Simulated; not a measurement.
Program: an electronic-structure code. Geometries: PBE0-D4/def2-TZVP. ΔE: electronic, gas phase. CBS: MP2 limit from def2 TZ/QZ plus the TZ coupled-cluster correction, frozen cores. This one scheme is used for every species. DFT in def2-TZVPP. For Ga outer-core shells are correlated without core-valence functions, which leaves a few kJ/mol of doubt a bond. Scalar relativity is left out up to krypton. Each species was taken in one conformer, which may not be the lowest. Close contacts that the SMILES don't draw, and that count in the energies: Ga···S 2.53 Å in `S[PH][GaH2]`.

Reaction (cleavage of the Ga–Si bond): `O[SiH]([SiH3])[GaH2]` + `PS` → `S[PH][GaH2]` + `O[SiH2][SiH3]`

```json
{"level": "ωB97M-V", "ΔE (kcal/mol)": "-11.3"}
{"level": "CCSD(T)/def2-SVP", "ΔE (kcal/mol)": "-12.7"}
{"level": "SCS-MP2/def2-QZVPP", "ΔE (kcal/mol)": "-12.3"}
{"level": "HF/CBS(def2)", "ΔE (kcal/mol)": "-7.0"}
```

(1) What does CCSD(T)/CBS give? (Estimate.)

Largest T1 diagnostic among the species: 0.014.

## Answers

(1) The calculation gave: -12.4 kcal/mol. The listed levels differ from it by 1.1, -0.3, 0.1, 5.4 kcal/mol.

Leaving LDA and LC-ωPBE aside and taking each functional with its dispersion term where it has one, the values, not all of them listed here, spread over 2.7 kcal/mol, from r2SCAN-D4 to BHLYP-D4. LDA lies −3.1 kcal/mol from PBE without D4. In def2-TZVPP, CCSD(T) changes the Hartree–Fock value by −4.8 kcal/mol (the triples alone add −1.2 kcal/mol) and MP2 changes it by −6.5 kcal/mol.

CCSD(T)/CBS has its own doubt, a few kJ/mol and more with outer-core shells, so smaller differences from it don't rank the levels.

Wall times of runs on species here (5 to 11 atoms): LC-wPBE/def2-TZVPP single point (3 runs), 1.1 to 3.1 s each; r2SCAN-D4/def2-TZVPP single point (4 runs), 2.2 to 5.5 s each; MP2/def2-QZVPP single point (3 runs), 7.5 to 27 s each; PBE0-D4/def2-TZVP vibrational analysis (4 runs), 20 s to 2.5 min each. They ran on 2 to 4 threads of various AMD EPYC and Arm Neoverse processors (where recorded). Some hosts were shared, so the times are rough. The program was a development build.
